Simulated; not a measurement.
The input:
Input:
```yaml
crystal:
  periodic: [false, false, false]
  atoms:
    - {symbol: Si, position_ang: [0.00000000, -0.00000000, -0.00000000]}
    - {symbol: H, position_ang: [0.21946869, 1.49634988, -0.01781752]}
    - {symbol: H, position_ang: [-1.36537719, 0.20760105, 0.61659864]}
    - {symbol: H, position_ang: [1.36537719, -0.20760105, -0.61659864]}
    - {symbol: H, position_ang: [-0.21946869, -1.49634988, 0.01781752]}
basis:
  gaussian:
    orbitals: pcseg-1.json
total_charge: 1
magnetization: {spin_polarized: true, initial_magnetization: 1}
correlation: {method: mp2, electrons: outside_noble_gas}
```
The basis file holds pcseg-1 in the JSON format of the Basis Set Exchange. The SiH₄⁺ cation is held in a square-planar geometry, which isn't its equilibrium structure (a complex of SiH₂⁺ with H₂).

**Question.** What does this run give for the number of basis functions, total energy, SCF-reference <S^2>, MP2 correlation energy?

**Answer.** 
The number of basis functions is 38, the total energy comes out as -290.860343 Ha and the SCF-reference <S^2> is 0.794. The MP2 correlation energy is -0.0901 Eh.
